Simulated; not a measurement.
Values are calculated unless marked as measured or tabulated.
Question: The mean radii <r> (bohr) of the occupied orbitals of an atom or ion are listed with their occupations. Code: a radial shooting solver on a logarithmic mesh with Libxc functionals. Model: Dirac Kohn-Sham, PBE, spin-unpolarised, spherical densities, finite nucleus; Fermi nuclear charge, rms radius of each element as measured or else 0.836 A^(1/3) + 0.57 fm.

orbital  occ.      <r>
1s1/2       2  0.01088
2s1/2       2  0.04470
2p1/2       2  0.03523
2p3/2       4  0.04757
3s1/2       2   0.1176
3p1/2       2   0.1093
3p3/2       4   0.1313
3d3/2       4   0.1122
3d5/2       6   0.1184
4s1/2       2   0.2528
4p1/2       2   0.2488
4p3/2       4   0.2898
4d3/2       4   0.2820
4d5/2       6   0.2933
4f5/2       6   0.2738
4f7/2       8   0.2791
5s1/2       2   0.5067
5p1/2       2   0.5181
5p3/2       4   0.6018
5d3/2       4   0.6469
5d5/2       6   0.6740
6s1/2       2    1.081
6p1/2       2    1.174
6p3/2       4    1.411
5f5/2       6   0.8485
5f7/2       8   0.8713
6d3/2       2    1.843

Name the element and its charge. Open shells, if any, fill j = l - 1/2 first.

Answer: Z = 106, seaborgium, charge +4: Sg4+ in [Rn] 5f14 6d2. The 1s radius gives Z: for a bare nucleus <r> = (2 gamma + 1)/(2Z) with gamma = sqrt(1 - (Z/c)^2), 0.0107 bohr for Z = 106, and screening makes it slightly larger (0.01088 here). The occupations add up to 102, and the charge is Z minus that.

Timing: the run behind this took 0.27 s on one thread (processor not recorded).
